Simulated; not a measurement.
Starting geometry of a relaxation: C3H4Al (charge -1), drawn as [CH3][Al]1[C-]=[CH]1.

```xyz
8

C     -1.5618    -0.0226     0.1525
C      1.9096     1.1810    -0.4789
C      2.1546    -0.1970    -0.1523
Al     0.3893     0.2446    -0.1411
H     -1.8313    -1.0712    -0.0891
H     -2.1318     0.6668    -0.5036
H     -1.8078     0.1879     1.2135
H      2.8792    -0.9894    -0.0009
```
Charge -1, spin multiplicity 1.

Q: What does the optimisation end at, by B3LYP (VWN5)-D3(BJ)/def2-TZVPD, restricted?

A: After 18 energy evaluations the energy has fallen by 36.8 kcal/mol and it rearranges. Against the intended bonding: No longer counted as bonds: C2–Al4 (1.82 → 2.54 Å). The end point (Cs): minimum.

Final geometry:
```xyz
8

C     -1.4430    -0.0647     0.0969
C      1.3830     1.1375    -0.0636
C      2.1170     0.1245    -0.1422
Al     0.2731    -1.1498    -0.0520
H     -2.3127    -0.7327     0.1329
H     -1.5620     0.6171    -0.7536
H     -1.4447     0.5569     1.0006
H      2.9892    -0.4888    -0.2188
```

Another start of this set ends 10.8 kcal/mol lower at this level (bonds 1 Al–C, 2 Al–H, 2 C–C, 2 C–H; C1). Bonds are judged by distance (1.2 times the sum of covalent radii, 1.32 for bridging hydrogen, 1.5 where pieces are held stiffly; atoms across a flat four-ring of two O, N, S or halogen bridges, and doubly bridged s-block atoms, are not joined).
